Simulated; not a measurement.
Values are calculated unless marked as measured or tabulated.
All-electron atom: In3+ in [Ar] 3d10 4p6 4d10 5s2 (not the ground configuration).

Code: a radial shooting solver on a logarithmic mesh with Libxc functionals. Model: scalar-relativistic Kohn-Sham, BLYP, spin-polarised, spherical densities, point nucleus.

Energy parts (Ry):
total: -11742.75157
kinetic: 12239.71412
electron-nucleus: -28239.41442
Hartree: 4573.38736
exchange-correlation: -316.43862

Orbitals (lengths in bohr, moments of r in powers of bohr; r(90%) holds 90 % of the orbital's charge):
1s: occ. 2; eigenvalue (Ry) -2044.155; <r^4> 3.716e-06; r(90%) 0.0534
2s: occ. 2; eigenvalue (Ry) -309.2159; <r^4> 0.0006510; r(90%) 0.199
2p: occ. 6; eigenvalue (Ry) -277.9549; <r^4> 0.0004676; r(90%) 0.183
3s: occ. 2; eigenvalue (Ry) -61.63200; <r^4> 0.02945; r(90%) 0.513
3p: occ. 6; eigenvalue (Ry) -51.39342; <r^4> 0.03122; r(90%) 0.521
3d: occ. 10; eigenvalue (Ry) -35.48910; <r^4> 0.02878; r(90%) 0.511
4s: occ. 0; eigenvalue (Ry) -12.10910; <r^4> 0.9160; r(90%) 1.21
4p: occ. 6; eigenvalue (Ry) -8.98941; <r^4> 1.299; r(90%) 1.32
4d: occ. 10; eigenvalue (Ry) -4.41931; <r^4> 3.179; r(90%) 1.65
5s: occ. 2; eigenvalue (Ry) -2.77038; <r^4> 35.27; r(90%) 3.01
5p: occ. 0; eigenvalue (Ry) -2.07938; <r^4> 65.49; r(90%) 3.52

The highest occupied level is 5s at -37.693 eV. The configuration is held as typed, so some empty levels lie below it. Summed over all electrons, <r^2> = 31.42 bohr^2, which gives a Langevin (diamagnetic) susceptibility term of -24.9 x 10^-6 cm^3/mol.

The run behind this took 0.29 s (wall time) on one thread (processor not recorded).
